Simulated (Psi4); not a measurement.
Pair of molecules, SMILES CN with SMILES C[SiH3], pushed together (first row) or pulled apart (last two rows) as rigid monomers along the line of their centres of mass from the B3LYP-D3(BJ)/def2-TZVP minimum (SMILES order as in the coordinates).
Starting geometry (charge 0, multiplicity 1):
| atom | x (Å) | y (Å) | z (Å) |
|---|---|---|---|
| C | -0.9787 | 0.2707 | 0.0891 |
| N | 0.4280 | 0.1575 | 0.4703 |
| H | -1.2348 | -0.5492 | -0.5836 |
| H | -1.1271 | 1.2007 | -0.4617 |
| H | -1.6881 | 0.2560 | 0.9270 |
| H | 0.5962 | -0.7062 | 0.9716 |
| H | 0.6962 | 0.9170 | 1.0842 |
| C | 1.4717 | -0.1681 | 4.2138 |
| Si | -0.3894 | -0.0408 | 4.0138 |
| H | 1.7447 | -1.1060 | 4.7012 |
| H | 1.8515 | 0.6517 | 4.8263 |
| H | 1.9803 | -0.1304 | 3.2491 |
| H | -0.9086 | -1.1581 | 3.1886 |
| H | -0.7630 | 1.2350 | 3.3567 |
| H | -1.0533 | -0.0935 | 5.3391 |

Level of theory: Psi4 with SAPT0/jun-cc-pV(D+d)Z.

| H6···Si9 (Å) | electrostatics (meV) | exchange (meV) | induction (meV) | dispersion (meV) | total |
|---|---|---|---|---|---|
| 2.99 | -125.0 | 341.9 | -33.1 | (withheld) | (withheld) |
| 3.27 | -46.6 | 128.5 | -13.0 | -86.0 | -17.1 |
| 3.70 | -9.9 | 28.4 | (withheld) | -40.5 | (withheld) |
| 4.45 | -0.5 | 2.2 | -0.6 | -13.3 | -12.3 |

Task: Some entries are withheld; supply them.

Result: 
- 2.99, dispersion (meV): -146.5
- 2.99, total (meV): 37.2
- 3.70, induction (meV): -3.4
- 3.70, total (meV): -25.4
